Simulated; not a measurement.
C2H8FNSi can be A, `C[SiH2]NCF`, or B, `C[SiH](F)CN`.

Computed with an electronic-structure code on PBE0-D4/def2-TZVP structures; ΔE is electronic, products minus reactants. CCSD(T)/CBS adds triple-zeta CCSD(T) − MP2 to the extrapolated MP2 energy (def2 sets, frozen cores). Functionals use def2-TZVPP. B3LYP here is the variant with VWN-RPA as its local correlation; programs differ in this. Each species was taken in one conformer, which may not be the lowest.

Question: Which is lower in electronic energy at CCSD(T)/CBS, and by how much? (An estimate is asked.)

Answer: Computed: B, by 31.4 kcal/mol.

Question: Give E(B) − E(A) in kcal/mol with CCSD(T)/def2-TZVPP, PBE0-D4, ωB97M-V, B3LYP, B2PLYP, HF/def2-TZVPP, CCSD/def2-TZVPP. (Estimate.)

Answer: The calculation gave: CCSD(T)/def2-TZVPP -30.2, PBE0-D4 -29.2, ωB97M-V -30.1, B3LYP -28.9, B2PLYP -29.8, HF/def2-TZVPP -29.0, CCSD/def2-TZVPP -30.4. None reverses the order clearly.

Largest T1 diagnostic: 0.011.

From PBE to PBE0 (25 % exact exchange), in def2-TZVPP and without D4, E(B) − E(A) moves by −1.0 kcal/mol. In def2-TZVPP, CCSD(T) changes the Hartree–Fock value by −1.2 kcal/mol (the triples alone add +0.3 kcal/mol) and MP2 changes it by −2.6 kcal/mol.

Wall times of runs on species here (13 atoms): PBE0-D4/def2-TZVPP single point (2 runs), 3.6 to 3.9 s each; CCSD(T)/def2-TZVPP single point (2 runs), 4.9 to 5.3 min each. They ran on 4 threads of Arm Neoverse V1. The hosts were shared, so the times are rough. The program was a development build.
